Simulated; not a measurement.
Bk4+, configuration [Rn] 5f6.5 7s0.5 (fractional occupations, a model configuration).

All-electron calculation, Dirac Kohn-Sham, LDA (Slater exchange, Perdew-Wang correlation), spin-unpolarised, spherical densities, finite nucleus; open shells fill j = l - 1/2 first; Fermi nuclear charge, rms radius 5.82 fm (estimated from 0.836 A^(1/3) + 0.57 fm). Program: a radial shooting solver on a logarithmic mesh with Libxc functionals.

Energy parts (eV):
part                       energy
total                  -875668.33
kinetic                1103759.75
electron-nucleus      -2285258.86
Hartree                 319735.86
exchange-correlation    -13905.08

Orbitals (lengths in bohr, moments of r in powers of bohr):
| orbital | occ. | eigenvalue (eV) | <r^2> |
|---|---|---|---|
| 1s1/2 | 2 | -131653.6 | 0.0002252 |
| 2s1/2 | 2 | -25138.03 | 0.003285 |
| 2p1/2 | 2 | -24325.98 | 0.002231 |
| 2p3/2 | 4 | -19335.25 | 0.003389 |
| 3s1/2 | 2 | -6489.209 | 0.02130 |
| 3p1/2 | 2 | -6110.075 | 0.01899 |
| 3p3/2 | 4 | -4944.417 | 0.02504 |
| 3d3/2 | 4 | -4339.976 | 0.01866 |
| 3d5/2 | 6 | -4110.725 | 0.02025 |
| 4s1/2 | 2 | -1739.113 | 0.09766 |
| 4p1/2 | 2 | -1563.914 | 0.09658 |
| 4p3/2 | 4 | -1251.622 | 0.1230 |
| 4d3/2 | 4 | -972.1079 | 0.1206 |
| 4d5/2 | 6 | -915.7572 | 0.1287 |
| 4f5/2 | 6 | -547.2778 | 0.1186 |
| 4f7/2 | 8 | -531.9384 | 0.1224 |
| 5s1/2 | 2 | -433.3648 | 0.4043 |
| 5p1/2 | 2 | -362.0843 | 0.4328 |
| 5p3/2 | 4 | -282.7603 | 0.5509 |
| 5d3/2 | 4 | -177.6452 | 0.6722 |
| 5d5/2 | 6 | -165.7393 | 0.7203 |
| 5f5/2 | 6 | -51.4949 | 1.407 |
| 5f7/2 | 0.5 | -49.7649 | 1.472 |
| 6s1/2 | 2 | -99.9279 | 1.859 |
| 6p1/2 | 2 | -77.7789 | 2.238 |
| 6p3/2 | 4 | -63.4012 | 2.941 |
| 6d3/2 | 0 | -37.1902 | 4.949 |
| 6d5/2 | 0 | -35.7915 | 5.301 |
| 6f5/2 | 0 | -16.8086 | 15.59 |
| 6f7/2 | 0 | -16.6739 | 15.91 |
| 7s1/2 | 0.5 | -34.2039 | 8.583 |
| 7p1/2 | 0 | -28.0547 | 10.81 |
| 7p3/2 | 0 | -24.9242 | 13.29 |

The highest occupied level is 7s1/2 at -34.204 eV. The configuration is held as typed, so some empty levels lie below it. Summed over all electrons, <r^2> = 48.54 bohr^2, which gives a Langevin (diamagnetic) susceptibility term of -38.4 x 10^-6 cm^3/mol. The density falls to 0.001 e/bohr^3 at r = 3.62 bohr.

The calculation behind this took 0.23 s (wall time) on one thread (processor not recorded).
